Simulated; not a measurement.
Program: an electronic-structure code.

The input (input.yaml):

```yaml
crystal:
  periodic: [false, false, false]
  atoms:
    - { symbol: Ga, position_ang: [0.038476, 0.0, 0.022211] }
    - { symbol: H, position_ang: [-0.099002, 0.0, 1.569119] }
    - { symbol: H, position_ang: [1.309407, 0.0, -0.870292] }
    - { symbol: Cl, position_ang: [-1.829081, 0.0, -1.056037] }
basis:
  gaussian: { orbitals: def2-SVP }
hamiltonian:
  xc: r2scan
md:
  timestep: 1.0
  n_steps: 25
  ensemble: nve
  temperature: 500.0
  initial_velocities: maxwell_boltzmann
  seed: 426139
  masses: [{ species: Ga, mass: 0.0 }]
```

Command:

```bash
$ dft run input.yaml --threads 1 --pin off --max-ram 2048MiB --backend cpu --events-out ev --progress --plain --runs-dir out
```

What does the program answer?

The input was rejected before any iteration.

```
Error: invalid value for `md.masses[].mass`: must be finite and > 0; got 0 u
```

Time and hardware: the r2SCAN/def2-SVP dynamics run behind this (4 atoms in its input) lasted 0.03 s of wall time on one thread of Intel Xeon 6975P-C (Granite Rapids). The host was shared, and the program was a development build.
